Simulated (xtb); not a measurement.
xtb input (GFN2-xTB):

```bash
xtb mol.xyz --gfn 2 --sp --chrg 1 --uhf 0
```
mol.xyz:
```
6

Al     0.00014859    -0.10214327     0.06835206
C     -0.00216366     1.48733853    -0.99529469
H     -0.73084970     2.18583221    -0.57908772
H     -0.27443525     1.22291216    -2.01903874
H      0.99752483     1.92570497    -0.97157135
F      0.00209004    -1.43673534     0.96143213
```

End of the output:

```
         :::::::::::::::::::::::::::::::::::::::::::::::::::::
         ::                     SUMMARY                     ::
         :::::::::::::::::::::::::::::::::::::::::::::::::::::
         :: total energy              -9.067322872179 Eh    ::
         :: gradient norm              0.014716325137 Eh/a0 ::
         :: HOMO-LUMO gap              3.944815463768 eV    ::
         ::.................................................::
         :: SCC energy                -9.151831603123 Eh    ::
         :: -> isotropic ES            0.141794159865 Eh    ::
         :: -> anisotropic ES         -0.016800379544 Eh    ::
         :: -> anisotropic XC         -0.009465681640 Eh    ::
         :: -> dispersion             -0.001432512032 Eh    ::
         :: repulsion energy           0.084508730943 Eh    ::
         :: add. restraining           0.000000000000 Eh    ::
         :: total charge               1.000000000000 e     ::
         :::::::::::::::::::::::::::::::::::::::::::::::::::::

           -------------------------------------------------
          |                Property Printout                |
           -------------------------------------------------

    * Orbital Energies and Occupations

         #    Occupation            Energy/Eh            Energy/eV
      -------------------------------------------------------------
         1        2.0000           -1.0599639             -28.8431
         2        2.0000           -0.8278451             -22.5268
         3        2.0000           -0.7638575             -20.7856
         4        2.0000           -0.7565773             -20.5875
         5        2.0000           -0.7565773             -20.5875
         6        2.0000           -0.7143160             -19.4375
         7        2.0000           -0.7143160             -19.4375
         8        2.0000           -0.6888602             -18.7448 (HOMO)
         9                         -0.5438909             -14.8000 (LUMO)
        10                         -0.4273653             -11.6292
        11                         -0.4273653             -11.6292
        12                         -0.3846732             -10.4675
Note: The following floating-point exceptions are signalling: IEEE_DENORMAL
normal termination of xtb
        13                         -0.3846732             -10.4675
        14                         -0.2288595              -6.2276
        15                         -0.2288595              -6.2276
        16                         -0.0570796              -1.5532
        17                          0.0062560               0.1702
        18                          0.0062560               0.1702
        19                          0.1104543               3.0056
        20                          1.0091107              27.4593
      -------------------------------------------------------------
                  HL-Gap            0.1449693 Eh            3.9448 eV
             Fermi-level           -0.6163756 Eh          -16.7724 eV

     #   Z          covCN         q      C6AA      α(0)
     1  13 Al       1.519     0.636   188.032    33.811
     2   6 C        3.617    -0.195    24.903     7.199
     3   1 H        0.925     0.206     1.069     1.617
     4   1 H        0.925     0.206     1.069     1.617
     5   1 H        0.925     0.206     1.069     1.617
     6   9 F        0.672    -0.059     9.890     3.713

 Mol. C6AA /au·bohr⁶  :        579.964942
 Mol. C8AA /au·bohr⁸  :      32341.491975
 Mol. α(0) /au        :         49.573313

Wiberg/Mayer (AO) data.
largest (>0.10) Wiberg bond orders for each atom

 ---------------------------------------------------------------------------
     #   Z sym  total        # sym  WBO       # sym  WBO       # sym  WBO
 ---------------------------------------------------------------------------
     1  13 Al   3.113 --     6 F    1.527     2 C    1.310
     2   6 C    3.974 --     1 Al   1.310     3 H    0.860     4 H    0.860
                             5 H    0.860
     3   1 H    0.958 --     2 C    0.860
     4   1 H    0.958 --     2 C    0.860
     5   1 H    0.958 --     2 C    0.860
     6   9 F    1.626 --     1 Al   1.527
 ---------------------------------------------------------------------------

Topologies differ in total number of bonds
Writing topology from bond orders to xtbtopo.mol

molecular dipole:
                 x           y           z       tot (Debye)
 q only:       -0.002       1.564      -1.046
   full:       -0.002       1.519      -1.016       4.645
molecular quadrupole (traceless):
                xx          xy          yy          xz          yz          zz
 q only:       -3.048      -0.009       3.268       0.006      -4.226      -0.220
  q+dip:       -3.494      -0.011       3.745       0.007      -4.844      -0.252
   full:       -0.307      -0.001       0.329       0.001      -0.425      -0.022

           -------------------------------------------------
          | TOTAL ENERGY               -9.067322872179 Eh   |
          | GRADIENT NORM               0.014716325137 Eh/α |
          | HOMO-LUMO GAP               3.944815463768 eV   |
           -------------------------------------------------

------------------------------------------------------------------------
------------------------------------------------------------------------
 total:
 SCF:
```
